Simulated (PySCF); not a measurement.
**NMR parameters of (H2In-mu-SMe)2**

(H2In-mu-SMe)2, C2H10In2S2, point group C1.

Bonds: In1-S4, In1-S9, S4-C5, S4-In6, In6-S9, S9-C10. In1 carries H2, H3; C5 carries H11, H12, H13; In6 carries H7, H8; C10 carries H14, H15, H16.

GIAO calculations in PySCF on the PBE0-D3(BJ)/def2-SVP structure: isolated species, scalar relativity only through the core potential, equivalent atoms averaged; basis pcSseg-1 (def2-TZVP on In).

Question: Give the isotropic shieldings (ppm) with PBE0, wB97X-D.

Answer: 
```json
{"atoms": "S4/S9", "environment": "sulfur bonded to C, 2 In", "PBE0": "675", "wB97X-D": "684"}
{"atoms": "C5/C10", "environment": "carbon bonded to S, 3 H", "PBE0": "163.7", "wB97X-D": "164.6"}
{"atoms": "H2/H3/H7/H8", "environment": "hydrogen on a In bonded to 2 S", "PBE0": "25.83", "wB97X-D": "26.06"}
{"atoms": "H11/H12/H13/H14/H15/H16", "environment": "hydrogen on a carbon bonded to S", "PBE0": "28.98", "wB97X-D": "29.15"}
{"atoms": "HOMO–LUMO gap (eV)", "environment": "–", "PBE0": "6.48", "wB97X-D": "9.78"}
```

Question: And the chemical shifts, against references computed in the same way?

Answer: 
```json
{"atoms": "S4/S9", "nucleus, reference": "$^{33}$S, CS2", "PBE0": "-179", "wB97X-D": "-190"}
{"atoms": "C5/C10", "nucleus, reference": "$^{13}$C, TMS", "PBE0": "20.7", "wB97X-D": "20.0"}
{"atoms": "H2/H3/H7/H8", "nucleus, reference": "$^{1}$H, TMS", "PBE0": "5.44", "wB97X-D": "5.32"}
{"atoms": "H11/H12/H13/H14/H15/H16", "nucleus, reference": "$^{1}$H, TMS", "PBE0": "2.29", "wB97X-D": "2.23"}
```

Question: Which part of the shielding of S4/S9 depends on the functional?

Answer: Diamagnetic: PBE0 1059, wB97X-D 1060 ppm; paramagnetic: PBE0 -384, wB97X-D -376 ppm. The diamagnetic part, set mainly by inner electrons, hardly moves; the paramagnetic part goes with low-lying magnetically allowed excitations and carries the spread.

In is described by an effective core potential, so it has no shielding of its own here; spin–orbit effects on the atoms bonded to it, which can be large, are absent, and the values of these neighbours are rough.

Wall-clock times with 16 atoms in the input: PBE0/pcSseg-1 In:def2-TZVP NMR shielding, 2.2 min; wB97X-D/pcSseg-1 In:def2-TZVP NMR shielding, 2.2 min. They ran on one thread of AMD EPYC. The times give a sense of scale, and aren't a controlled comparison. The hosts were shared, so the times are rough.
